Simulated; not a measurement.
Basis-set extrapolation for `C=CO[SiH2][SiH3]` (PBE0-D4/def2-TZVP geometry, frozen core). Multiplicity 1, RHF reference.

```json
{"": "HF", "def2-TZVPP": "-733.210462", "def2-QZVPP": "-733.235965"}
{"": "MP2 correlation", "def2-TZVPP": "-0.806875", "def2-QZVPP": "-0.865142"}
{"": "CCSD(T) correlation", "def2-TZVPP": "-0.900887", "def2-QZVPP": "not run"}
```

Energies in hartree. Use E(X) = E(∞) + A·exp(−7.88·√X) for Hartree–Fock and E(X) = E(∞) + B·X^(−2.97) for correlation, with X = 3 and 4, and add CCSD(T) minus MP2 of the smaller set to the MP2 limit.

**Question.** What is the CCSD(T) energy at the basis-set limit?

**Answer.** HF limit: -733.235965 + (-0.025503) × 0.13774 = -733.23948. MP2 limit: -0.865142 + (-0.058267) × 0.74074 = -0.90830. Higher-order term: -0.900887 − (-0.806875) = -0.09401. Total: -734.24179 hartree, 342.5 kJ/mol below CCSD(T)/def2-TZVPP.

Wall times of runs on this molecule (13 atoms): PBE0-D4/def2-TZVPP single point, 3.9 s; CCSD(T)/def2-TZVPP single point, 4 min. They ran on 4 threads of Arm Neoverse V1. The hosts were shared with other jobs. The program was a development build.
